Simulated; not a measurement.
The input:
Input:
```yaml
crystal:
  periodic: [false, false, false]
  atoms:
    - {symbol: C, position_ang: [-0.03747748, 1.18530286, -0.11525700]}
    - {symbol: S, position_ang: [-0.02095352, -0.61772925, 0.15157957]}
    - {symbol: H, position_ang: [1.25160297, -0.85395482, -0.24996242]}
    - {symbol: H, position_ang: [-1.06827047, 1.52354437, -0.03438541]}
    - {symbol: H, position_ang: [0.54627907, 1.64404919, 0.67989192]}
    - {symbol: H, position_ang: [0.37245221, 1.44603148, -1.08584758]}
    - {symbol: H, position_ang: [-0.54194256, -0.98781933, -1.04342765]}
basis:
  gaussian:
    orbitals: cc-pVDZ
total_charge: 1
magnetization: {spin_polarized: false}
correlation: {method: ccsd_t}
```

Q: What is the computed T1 diagnostic (CCSD(T)/cc-pVDZ)?

A: 0.008

Q: Give the total energy at the level CCSD(T)/cc-pVDZ.

A: -438.362786 Ha

Q: Estimate the number of basis functions that CCSD(T)/cc-pVDZ returns for this input.

A: 57

Q: What MP2 correlation energy does CCSD(T)/cc-pVDZ give?

A: -0.2854 Eh

Q: What is the computed coupled-cluster correlation energy (without the perturbative part) (CCSD(T)/cc-pVDZ)?

A: -0.3245 Eh
